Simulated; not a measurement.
Reaction (cleavage of the B–B bond): `CB([SiH3])BCl` + HCl → `CB([SiH3])Cl` + `BCl`

Gas-phase electronic energies from the program, PBE0-D4/def2-TZVP geometries. CCSD(T)/CBS adds triple-zeta CCSD(T) − MP2 to the extrapolated MP2 energy (def2 sets, frozen cores). This one scheme is used for every species. Functionals use def2-TZVPP. B3LYP here is the variant with VWN-RPA as its local correlation; programs differ in this. One conformer a species, not always the lowest.

```csv
level,ΔE (kJ/mol),difference from CCSD(T)/CBS
r2SCAN-D4,-99.2,3.9
PBE0-D4,-96.4,6.7
B3LYP-D4,-100.0,3.1
ωB97X-V,-102.9,0.2
ωB97M-V,-105.0,-1.9
B2PLYP,-107.1,-4.0
PBE,-95.8,7.3
PBE0,-98.8,4.3
B3LYP,-103.6,-0.5
HF/def2-TZVPP,-114.8,-11.7
SCS-MP2/def2-TZVPP,-110.6,-7.5
CCSD(T)/def2-TZVPP,-103.4,-0.3
HF/def2-QZVPP,-114.3,-11.2
MP2/def2-QZVPP,-110.2,-7.1
HF/CBS(def2),-114.2,-11.1
MP2/CBS(def2),-110.2,-7.1
CCSD(T)/CBS,-103.1,0
```

Largest T1 diagnostic among the species: 0.013.

In def2-TZVPP, CCSD(T) changes the Hartree–Fock value by +11.3 kJ/mol (the triples alone add −0.3 kJ/mol) and MP2 changes it by +4.2 kJ/mol. The D4 term adds +3.6 kJ/mol with B3LYP and +2.4 kJ/mol with PBE0; it sums over pairs of atoms, weighted by their polarisabilities, and B3LYP, whose exchange is more repulsive, gets the larger term.

CCSD(T)/CBS has its own doubt, a few kJ/mol and more with outer-core shells, so smaller differences from it don't rank the levels.

Wall times of runs on species here (2 to 12 atoms): B97M-V/def2-TZVPP single point (3 runs), 0.7 to 13 s each on 2 threads; CCSD(T)/def2-TZVPP single point (4 runs), 0.25 s to 3.1 min each on 2 to 4 threads. The processor was Arm Neoverse V1 (where recorded). Some hosts were shared with other jobs. The program was a development build.
